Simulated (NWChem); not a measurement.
# C$_{2}$H$_{6}$O$_{2}$Si; SMILES O=CCO[SiH3]

```xyz
11

O     -0.7800     2.3768     0.0000
C      0.3639     1.9959     0.0000
C      0.8036     0.5431     0.0000
O     -0.2974    -0.3226     0.0000
Si    -0.1533    -1.9818     0.0000
H      1.2222     2.7081     0.0000
H      1.4516     0.3981     0.8838
H      1.4516     0.3981    -0.8838
H     -1.5323    -2.5173     0.0000
H      0.5838    -2.4546     1.2067
H      0.5838    -2.4546    -1.2067
```
Atoms are numbered in this order, from 1.

Program: NWChem. Structure relaxed at the B3LYP/6-31G* (spherical d) level.

**Question.** Estimate the computed values for TPSSh/def2-TZVP. Quantities: highest occupied level (eV); orbital gap (eV); dipole (D).

**Answer.** The highest occupied level (eV) comes out as -6.78 and the orbital gap (eV) is 5.38. The dipole (D) comes out as 3.30.
